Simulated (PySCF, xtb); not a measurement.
B(H)2(Me)(HOMe) (C2H9BO), SMILES BC.CO (of its parts, which are bonded in the computed structure), neutral, multiplicity 1.

Harmonic wavenumbers (cm⁻¹) from GFN2-xTB (xtb) at its own minimum, in rising order: 68, 160, 196, 261, 331, 444, 674, 706, 821, 886, 937, 1040, 1048, 1052, 1083, 1137, 1234, 1268, 1400, 1409, 1457, 1472, 1530, 1544, 2493, 2513, 2958, 2987, 2989, 2998, 3042, 3052, 3482.

Task: What does PBE0-D3(BJ)/def2-SVP in PySCF give at its own minimum? (Estimate from the structure and the level; the computed values follow.)

Result: 77, 162, 218, 250, 343, 479, 595, 653, 796, 916, 941, 1046, 1058, 1129, 1155, 1180, 1185, 1312, 1356, 1443, 1446, 1452, 1472, 1483, 2463, 2520, 3021, 3072, 3100, 3122, 3177, 3212, 3848. Paired by order, the mean absolute difference is 57 cm⁻¹ and the zero-point energies are 69.6 and 71.0 kcal/mol.
